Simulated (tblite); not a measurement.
Species: C₅H₁₃O₂ (charge +1).
Bonds: C1–C2, C2–O3, O3–C4, C4–O5, O5–C6, O5–C7. Hydrogens: H8, H9, H10 on C1; H11, H12 on C2; H13, H14 on C4; H15, H16, H17 on C6; H18, H19, H20 on C7.

Computed with GFN2-xTB (tblite), gas phase: Langevin dynamics at 300 K from the optimised GFN2-xTB geometry, time step 0.5 fs, friction 0.01 fs⁻¹, 2000 steps. The instantaneous temperature is 2·E(kin)/(3Nk) with all 3N coordinates.

```tsv
t (fs)	T (K)	E(pot) above start (eV)	C1–C2 (Å)	C2–O3 (Å)	O3–C4 (Å)	C4–O5 (Å)	O5–C6 (Å)	C1–H8 (Å)	C1–C2–O3–C4 (°)
0	246	0.000	1.518	1.449	1.325	1.558	1.438	1.088	-78
25	159	0.581	1.567	1.387	1.309	1.595	1.412	1.069	-79
50	226	0.381	1.561	1.469	1.358	1.517	1.441	1.117	-84
75	144	0.571	1.511	1.455	1.298	1.723	1.487	1.112	-77
100	302	0.506	1.508	1.498	1.337	1.557	1.458	1.074	-94
125	294	0.636	1.513	1.405	1.337	1.634	1.395	1.114	-104
150	235	0.929	1.517	1.418	1.337	1.716	1.432	1.109	-112
175	365	0.723	1.516	1.454	1.356	1.535	1.471	1.085	-113
200	326	0.893	1.512	1.507	1.312	1.599	1.428	1.075	-96
225	278	0.791	1.475	1.510	1.305	1.592	1.446	1.102	-103
250	267	0.652	1.513	1.460	1.308	1.612	1.403	1.095	-102
275	236	0.782	1.572	1.443	1.353	1.499	1.436	1.063	-96
300	350	0.664	1.541	1.406	1.359	1.618	1.451	1.069	-86
325	214	0.835	1.509	1.471	1.297	1.790	1.457	1.127	-88
350	291	0.672	1.467	1.453	1.323	1.641	1.454	1.116	-96
375	311	0.617	1.511	1.435	1.336	1.541	1.436	1.089	-103
400	246	0.890	1.564	1.422	1.304	1.621	1.428	1.085	-93
425	217	0.976	1.590	1.474	1.314	1.654	1.448	1.085	-97
450	284	0.779	1.557	1.423	1.304	1.669	1.439	1.097	-91
475	286	0.856	1.501	1.469	1.343	1.577	1.443	1.061	-98
500	279	0.914	1.561	1.467	1.368	1.527	1.504	1.080	-96
525	291	0.802	1.540	1.391	1.350	1.533	1.447	1.070	-83
550	413	0.611	1.500	1.480	1.346	1.608	1.444	1.064	-74
575	427	0.738	1.534	1.486	1.377	1.529	1.468	1.121	-67
600	231	0.888	1.550	1.428	1.281	1.621	1.447	1.076	-61
625	278	0.872	1.530	1.550	1.346	1.520	1.436	1.107	-63
650	317	0.783	1.500	1.432	1.348	1.600	1.435	1.089	-63
675	354	0.644	1.551	1.411	1.335	1.600	1.476	1.080	-76
700	319	0.858	1.545	1.486	1.326	1.567	1.456	1.117	-87
725	329	0.750	1.533	1.468	1.320	1.486	1.416	1.093	-94
750	308	0.714	1.501	1.441	1.271	1.625	1.487	1.065	-93
775	233	0.783	1.526	1.535	1.274	1.718	1.466	1.081	-95
800	231	0.827	1.540	1.414	1.304	1.639	1.425	1.121	-84
825	251	0.713	1.545	1.429	1.338	1.530	1.447	1.065	-84
850	228	0.752	1.516	1.475	1.321	1.623	1.474	1.082	-92
875	253	0.556	1.490	1.429	1.338	1.615	1.421	1.125	-85
900	291	0.589	1.529	1.485	1.382	1.479	1.456	1.071	-89
925	293	0.782	1.569	1.397	1.281	1.831	1.447	1.060	-85
950	295	0.790	1.551	1.467	1.297	1.765	1.441	1.123	-88
975	254	0.768	1.513	1.508	1.354	1.483	1.436	1.093	-82
1000	310	0.826	1.488	1.395	1.293	1.661	1.424	1.044	-88
```

**Question.** From 500 fs on, how do temperature and potential energy compare with equipartition?

**Answer.** The mean temperature of these 21 frames is 295 K against the target 300 K, and the mean potential energy 0.76 eV against 54 × kT/2 = 0.70 eV for 54 classical harmonic modes. For 20 atoms in a canonical ensemble the temperature itself scatters by T·√(2/(3N)) = 55 K; here its standard deviation is 53 K. The whole run lasts only 10 friction times of 100 fs, so these averages carry a wide statistical error.

**Question.** What are the kinetic and total energies of the listed frame with the highest potential energy?

**Answer.** The one at 425 fs, 0.976 eV above the start. Its kinetic energy is 3NkT/2 = 0.561 eV at 217 K, so the sum is 1.54 eV; over the listed frames the sum runs from 0.64 to 1.84 eV, since the thermostat adds and removes energy.

**Question.** How much do the listed bonds fluctuate from 500 fs on?

**Answer.** 
```tsv
bond	at the start (Å)	mean (Å)	standard deviation (Å)
C1–C2	1.518	1.529	0.023
C2–O3	1.449	1.456	0.044
O3–C4	1.325	1.326	0.033
C4–O5	1.558	1.598	0.090
O5–C6	1.438	1.450	0.022
C1–H8	1.088	1.087	0.023
```

The motion is classical and holds no zero-point motion.

What follows is the cost of the whole dynamics run. Time: 8.2 s wall; peak memory 0.18 GiB. Hardware: an Intel Xeon 6975P-C with one thread (shared host).
